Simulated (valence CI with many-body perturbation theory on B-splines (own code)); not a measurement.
**Mt101+: E2, M1 decay**

Method: relativistic CI+MBPT: six valence electrons over a frozen Dirac-Fock core [He], a basis of 9 s, 9 p, 8 d, 6 f, 3 g, 1 h functions for each j, with the one-electron correlation potential Σ1 (screened to all orders), the two-electron term Σ2, the three-electron term Σ3, Breit, model QED; selected single and double excitations, second order for the rest, scaled by the run's own slope (own B-spline code, finite nucleus).

The last digits are not significant, and no measured levels were compared; by estimate large intervals hold to a few tenths of a per cent, small ones and those within an open d or f shell to about a per cent. Among the levels kept, up to 4300 cm⁻¹ of a level comes from second order outside the variational space, and about a tenth of that is noise between levels of different J, which matters for small intervals.

Lines 1 to 50 of 56 in falling wavelength, among levels below 28740 eV, chosen from the decays that carry over 1 % of a level's rate. Wavelengths and rates use the calculated energies. Electric multipoles are in the length gauge with retardation, E1 and E2 with the static RPA response of the core. M1 uses the relativistic operator with retardation. S is in atomic units (e²a₀⁴ for E2 and M2, e²a₀⁶ for E3), for M1 in squared Bohr magnetons. Weak lines are less certain than strong ones. Lines between different terms over intervals too small for the method are left out, as are lines whose strength nearly cancels. The highest levels of a list are the least certain.

Levels are named by their leading jj configuration (3d3/2^4 stands for four electrons in 3d with j = 3/2), which in mixed levels can hold well under half, so a name can repeat and another be missing. Letters in brackets count levels of one name in rising energy.

```csv
λ vac (Å),Upper,Lower,Type,A (s⁻¹),S (a.u.)
109.6,(2s^2 2p1/2^2 2p3/2^2) J=0,(2s^2 2p1/2^2 2p3/2^2) J=2,E2,3.38e+02,4.77e-06
3.327,(2s^2 2p1/2^2 2p3/2 3d5/2) J=4,(2s^2 2p1/2^2 2p3/2 3s) J=2,E2,7.13e+10,2.34e-04
1.316,(2s^2 2p1/2 2p3/2^3) J=1,(2s^2 2p1/2^2 2p3/2^2) J=0,M1,2.18e+12,5.52e-01
1.315,(2s^2 2p1/2 2p3/2^3) J=2,(2s^2 2p1/2^2 2p3/2^2) J=0,E2,6.84e+10,1.20e-06
1.303,(2s^2 2p1/2 2p3/2^2 3p1/2) J=1 [a],(2s^2 2p1/2^2 2p3/2 3p1/2) J=1,M1,5.60e+12,1.38e+00
1.303,(2s^2 2p1/2 2p3/2^2 3p1/2) J=1 [a],(2s^2 2p1/2^2 2p3/2 3p1/2) J=2,M1,1.12e+12,2.75e-01
1.302,(2s^2 2p1/2 2p3/2^2 3p1/2) J=2 [a],(2s^2 2p1/2^2 2p3/2 3p1/2) J=2,M1,4.85e+12,1.99e+00
1.301,(2s^2 2p1/2 2p3/2^2 3p1/2) J=3,(2s^2 2p1/2^2 2p3/2 3p1/2) J=2,M1,1.11e+12,6.35e-01
1.301,(2s^2 2p1/2 2p3/2^2 3p1/2) J=3,(2s^2 2p1/2^2 2p3/2 3p1/2) J=2,E2,1.99e+11,4.64e-06
1.301,(2s^2 2p1/2 2p3/2^2 3s) J=2 [a],(2s^2 2p1/2^2 2p3/2 3s) J=2,M1,5.71e+12,2.33e+00
1.301,(2s^2 2p1/2 2p3/2^3) J=1,(2s^2 2p1/2^2 2p3/2^2) J=2,M1,5.61e+12,1.37e+00
1.301,(2s^2 2p1/2 2p3/2^3) J=1,(2s^2 2p1/2^2 2p3/2^2) J=2,E2,1.82e+11,1.81e-06
1.299,(2s^2 2p1/2 2p3/2^3) J=2,(2s^2 2p1/2^2 2p3/2^2) J=2,M1,3.34e+12,1.36e+00
1.299,(2s^2 2p1/2 2p3/2^3) J=2,(2s^2 2p1/2^2 2p3/2^2) J=2,E2,2.52e+11,4.16e-06
1.287,(2s^2 2p1/2 2p3/2^2 3p1/2) J=2 [b],(2s^2 2p1/2^2 2p3/2 3p1/2) J=1,M1,1.70e+12,6.73e-01
1.287,(2s^2 2p1/2 2p3/2^2 3p1/2) J=2 [b],(2s^2 2p1/2^2 2p3/2 3p1/2) J=2,M1,1.35e+12,5.34e-01
1.287,(2s^2 2p1/2 2p3/2^2 3p1/2) J=1 [b],(2s^2 2p1/2^2 2p3/2 3p1/2) J=1,M1,5.74e+11,1.36e-01
1.286,(2s^2 2p1/2 2p3/2^2 3p1/2) J=1 [b],(2s^2 2p1/2^2 2p3/2 3p1/2) J=2,M1,2.87e+12,6.79e-01
1.285,(2s^2 2p3/2^4) J=0,(2s^2 2p1/2 2p3/2^3) J=2,E2,7.56e+11,2.37e-06
1.284,(2s^2 2p3/2^4) J=0,(2s^2 2p1/2 2p3/2^3) J=1,M1,1.38e+13,1.08e+00
1.272,(2s^2 2p1/2 2p3/2^2 3p1/2) J=0,(2s^2 2p1/2^2 2p3/2 3p1/2) J=1,M1,3.54e+12,2.70e-01
1.181,(2s^2 2p1/2^2 2p3/2 4d3/2) J=0,(2s^2 2p1/2^2 2p3/2 3s) J=2,E2,8.41e+12,1.72e-05
1.156,(2s^2 2p1/2^2 2p3/2 4d5/2) J=4,(2s^2 2p1/2^2 2p3/2 3s) J=2,E2,7.88e+12,1.31e-04
0.6857,(2s^2 2p1/2^2 2p3/2 3p1/2) J=2,(2s^2 2p1/2^2 2p3/2^2) J=0,E2,4.59e+12,3.11e-06
0.6856,(2s^2 2p1/2^2 2p3/2 3p1/2) J=1,(2s^2 2p1/2^2 2p3/2^2) J=0,M1,1.20e+12,4.30e-02
0.6824,(2s^2 2p1/2 2p3/2^2 3p1/2) J=1 [a],(2s^2 2p1/2 2p3/2^3) J=2,E2,2.37e+12,9.37e-07
0.6824,(2s^2 2p1/2 2p3/2^2 3p1/2) J=1 [a],(2s^2 2p1/2 2p3/2^3) J=2,M1,6.14e+11,2.17e-02
0.6822,(2s^2 2p1/2 2p3/2^2 3p1/2) J=2 [a],(2s^2 2p1/2 2p3/2^3) J=2,M1,2.25e+12,1.33e-01
0.6820,(2s^2 2p1/2 2p3/2^2 3p1/2) J=3,(2s^2 2p1/2 2p3/2^3) J=2,E2,1.41e+13,1.30e-05
0.6820,(2s^2 2p1/2 2p3/2^2 3p1/2) J=3,(2s^2 2p1/2 2p3/2^3) J=2,M1,6.17e+11,5.08e-02
0.6820,(2s^2 2p1/2 2p3/2^2 3p1/2) J=1 [a],(2s^2 2p1/2 2p3/2^3) J=1,M1,3.09e+12,1.09e-01
0.6820,(2s^2 2p1/2 2p3/2^2 3p1/2) J=1 [a],(2s^2 2p1/2 2p3/2^3) J=1,E2,2.37e+12,9.36e-07
0.6818,(2s^2 2p1/2 2p3/2^2 3p1/2) J=2 [a],(2s^2 2p1/2 2p3/2^3) J=1,E2,1.02e+13,6.71e-06
0.6816,(2s^2 2p1/2 2p3/2^2 3p1/2) J=3,(2s^2 2p1/2 2p3/2^3) J=1,E2,2.35e+12,2.16e-06
0.6814,(2s^2 2p1/2^2 2p3/2 3p1/2) J=2,(2s^2 2p1/2^2 2p3/2^2) J=2,E2,1.66e+13,1.09e-05
0.6814,(2s^2 2p1/2^2 2p3/2 3p1/2) J=2,(2s^2 2p1/2^2 2p3/2^2) J=2,M1,1.83e+12,1.08e-01
0.6813,(2s^2 2p1/2^2 2p3/2 3p1/2) J=1,(2s^2 2p1/2^2 2p3/2^2) J=2,E2,1.19e+13,4.68e-06
0.6813,(2s^2 2p1/2^2 2p3/2 3p1/2) J=1,(2s^2 2p1/2^2 2p3/2^2) J=2,M1,3.06e+12,1.08e-01
0.6780,(2s^2 2p1/2 2p3/2^2 3p1/2) J=2 [b],(2s^2 2p1/2 2p3/2^3) J=2,E2,8.24e+12,5.27e-06
0.6780,(2s^2 2p1/2 2p3/2^2 3p1/2) J=2 [b],(2s^2 2p1/2 2p3/2^3) J=2,M1,1.11e+12,6.41e-02
0.6779,(2s^2 2p1/2 2p3/2^2 3p1/2) J=1 [b],(2s^2 2p1/2 2p3/2^3) J=2,E2,6.07e+12,2.33e-06
0.6779,(2s^2 2p1/2 2p3/2^2 3p1/2) J=1 [b],(2s^2 2p1/2 2p3/2^3) J=2,M1,1.57e+12,5.43e-02
0.6776,(2s^2 2p1/2 2p3/2^2 3p1/2) J=2 [b],(2s^2 2p1/2 2p3/2^3) J=1,E2,2.75e+12,1.75e-06
0.6776,(2s^2 2p1/2 2p3/2^2 3p1/2) J=2 [b],(2s^2 2p1/2 2p3/2^3) J=1,M1,8.91e+11,5.14e-02
0.6775,(2s^2 2p1/2 2p3/2^2 3p1/2) J=1 [b],(2s^2 2p1/2 2p3/2^3) J=1,E2,6.08e+12,2.32e-06
0.6775,(2s^2 2p1/2 2p3/2^2 3p1/2) J=1 [b],(2s^2 2p1/2 2p3/2^3) J=1,M1,3.16e+11,1.09e-02
0.6775,(2s 2p1/2^2 2p3/2^2 3p1/2) J=0,(2s 2p1/2^2 2p3/2^3) J=2,E2,1.21e+13,1.54e-06
0.6738,(2s^2 2p1/2 2p3/2^2 3p1/2) J=0,(2s^2 2p1/2 2p3/2^3) J=2,E2,1.22e+13,1.51e-06
0.6734,(2s^2 2p1/2 2p3/2^2 3p1/2) J=0,(2s^2 2p1/2 2p3/2^3) J=1,M1,1.82e+12,2.07e-02
0.5934,(2s^2 2p1/2^2 2p3/2 3p3/2) J=2,(2s^2 2p1/2^2 2p3/2^2) J=0,E2,5.75e+12,1.89e-06
```

The run behind this took 5 min on one thread of Intel Xeon at 2.3 GHz. The host was shared with other jobs.
